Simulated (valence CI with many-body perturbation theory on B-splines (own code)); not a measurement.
## Level structure of Sg⁵⁵⁺

Computed by configuration interaction combined with many-body perturbation theory (CI+MBPT): five valence electrons over a frozen Dirac-Fock core [Kr] 4d10, a basis of 7 s, 7 p, 7 d, 7 f, 4 g, 2 h functions for each j, with the one-electron correlation potential Σ1 (screened to all orders), the two-electron term Σ2, the three-electron term Σ3, Breit, model QED; selected single and double excitations, second order for the rest (own B-spline code, finite nucleus).

The last digits are not significant, and no measured levels were compared; by estimate large intervals hold to a few tenths of a per cent, small ones and those within an open d or f shell to about a per cent. Among the levels kept, up to 470 cm⁻¹ of a level comes from second order outside the variational space, and about a tenth of that is noise between levels of different J, which matters for small intervals. Only levels of the ground parity were solved; by the run's estimate the other parity begins above the list, which can be wrong where configurations are misplaced. The start configuration was taken from a lighter ion of the sequence.

Levels 46 to 50 of 50, with energies above the lowest level, (4f5/2^5) J=5/2. "Leading %" is the weight of the configuration and term that name the level; weights of strongly mixed levels are sums over their largest components and can fall short. In the jj column 3d3/2^4 stands for four electrons in 3d with j = 3/2. Lifetimes count E1, E2, E3, M1 and M2 decay at the calculated energies, and are blank where another channel may lead or the interval is too uncertain; long ones can be off by a factor of two.

| No. | Configuration | Term | J | E (eV) | Leading % | Lifetime | Second component | Leading jj |
| --- | --- | --- | --- | --- | --- | --- | --- | --- |
| 46 | 4f⁵ | ²H° | 11/2 | 74.864 | 38 |  | 25 % 4f⁵ ⁴H° | 4f5/2^3 4f7/2^2 (96 %) |
| 47 | 4f⁵ | ²G° | 9/2 | 75.185 | 27 | 16.4 μs | 22 % 4f⁵ ⁴F° | 4f5/2^3 4f7/2^2 (92 %) |
| 48 | 4f⁵ | ²D° | 5/2 | 75.467 | 36 | 8.12 μs | 26 % 4f⁵ ⁴F° | 4f5/2^3 4f7/2^2 (97 %) |
| 49 | 4f⁵ | ⁴G° | 7/2 | 75.500 | 26 | 3.52 μs | 24 % 4f⁵ ²F° | 4f5/2^3 4f7/2^2 (93 %) |
| 50 | 4f⁵ | ²I° | 13/2 | 75.696 | 29 | 7.37 μs | 25 % 4f⁵ ²K° | 4f5/2^3 4f7/2^2 (96 %) |

The run behind this took 7.7 min on one thread of Arm Neoverse V2. The host was shared, so the time is rough.
